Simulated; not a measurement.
Charge is removed step by step from the 1s1/2 level of neutral roentgenium, starting from [Rn] 5f14 6d10 7s1. Method: Dirac Kohn-Sham, PBE, spin-unpolarised, spherical densities, point nucleus; computed with a radial shooting solver on a logarithmic mesh with Libxc functionals.

removed (e)  E - E(0) (eV)  eigenvalue (eV)  E minus straight line (eV)
0                    0.000          -188162                       0.000
0.125                23538          -188441                    -121.632
0.25                 47110          -188720                    -208.374
0.375                70718          -188999                    -260.281
0.5                  94360          -189276                    -277.421
0.625               118037          -189554                    -259.868
0.75                141748          -189830                    -207.710
0.875               165494          -190106                    -121.048
1                   189275          -190380                       0.000

Removing the whole electron costs 189275 eV by Delta-SCF, against 188162 eV from minus the eigenvalue at the starting occupation. Slater's transition state (half an electron removed) gives 189276 eV. Integrating minus the eigenvalue over the occupation (Janak's theorem) gives 189275 eV. The mean slope of the eigenvalue, de/dn, is 2220 eV per electron.

Time and hardware: 9 timed runs behind this took 0.3 to 0.31 s of wall time each (median 0.3 s), on one thread (processor not recorded).
